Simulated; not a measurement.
Results of a calculation; reference values are marked as such.
Species: Mt. Configuration: [Rn] 5f14 6d5 7s2 7d2 (a chosen configuration; the ground configuration is not known). Code: a radial shooting solver on a logarithmic mesh with Libxc functionals. Model: scalar-relativistic Kohn-Sham, PBE, spin-polarised, spherical densities, finite nucleus; open shells are filled with parallel spins first (spin-orbit coupling, left out, can overturn this in heavy ions); Fermi nuclear charge, rms radius 6.02 fm (estimated from 0.836 A^(1/3) + 0.57 fm).

Normalised radial functions P(r) = r R(r), r in bohr:

r           6d up  7s down    7d up
0.003051   0.0004   0.0687   0.0001
0.003609   0.0006   0.0684   0.0001
0.004304   0.0010   0.0659   0.0002
0.005091   0.0015   0.0612   0.0003
0.006023   0.0024   0.0536   0.0005
0.007182   0.0037   0.0421   0.0007
0.008496   0.0056   0.0274   0.0011
0.01013    0.0085   0.0082   0.0017
0.01198    0.0127  -0.0133   0.0025
0.01429    0.0191  -0.0380   0.0038
0.0169     0.0279  -0.0614   0.0055
0.02       0.0399  -0.0817   0.0079
0.02384    0.0571  -0.0954   0.0112
0.02821    0.0783  -0.0966   0.0154
0.03363    0.1056  -0.0811   0.0208
0.03979    0.1354  -0.0484   0.0266
0.04744    0.1672   0.0027   0.0329
0.05612    0.1924   0.0592   0.0379
0.06639    0.2045   0.1094   0.0402
0.07917    0.1921   0.1355   0.0378
0.09365    0.1471   0.1184   0.0289
0.1117     0.0612   0.0506   0.0120
0.1321    -0.0501  -0.0470  -0.0100
0.1575    -0.1724  -0.1444  -0.0340
0.1863    -0.2576  -0.1847  -0.0507
0.2204    -0.2724  -0.1391  -0.0535
0.2628    -0.1860  -0.0043  -0.0362
0.3109    -0.0152   0.1515  -0.0024
0.3708     0.2019   0.2512   0.0403
0.4386     0.3651   0.2162   0.0720
0.523      0.4083   0.0397   0.0793
0.6186     0.2921  -0.1859   0.0547
0.7318     0.0459  -0.3529   0.0045
0.8727    -0.2773  -0.3678  -0.0597
1.032     -0.5648  -0.2066  -0.1136
1.231     -0.7739   0.0886  -0.1458
1.456     -0.8535   0.3940  -0.1441
1.736     -0.8152   0.6399  -0.1064
2.054     -0.6923   0.7496  -0.0408
2.43      -0.5263   0.7295   0.0447
2.897     -0.3496   0.6019   0.1430
3.427     -0.2090   0.4330   0.2336
4.087     -0.1054   0.2642   0.3154
4.835     -0.0480   0.1433   0.3823
5.765     -0.0179   0.0623   0.4220
6.819     -0.0057   0.0224   0.4138
8.067     -0.0015   0.0061   0.3553
9.619     -0.0003   0.0011   0.2607
11.38     0.0000   0.0002   0.1712
13.57     0.0000   0.0000   0.0968
16.05     0.0000   0.0000   0.0481
19.14     0.0000   0.0000   0.0188
22.64     0.0000   0.0000   0.0062

6d up: eigenvalue -18.330 eV, 3 radial nodes at r = 0.123, 0.315, 0.751 bohr, <r> = 1.78 bohr, 90 % of the charge inside 2.65 bohr. 7s down: eigenvalue -15.415 eV, 6 radial nodes at r = 0.0108, 0.0471, 0.122, 0.264, 0.539, 1.17 bohr, <r> = 2.46 bohr, 90 % of the charge inside 3.55 bohr. 7d up: eigenvalue -1.362 eV, 4 radial nodes at r = 0.123, 0.314, 0.741, 2.23 bohr, <r> = 6.97 bohr, 90 % of the charge inside 10.2 bohr.

Run time: the run behind this took 0.52 s of wall time on one thread (processor not recorded).
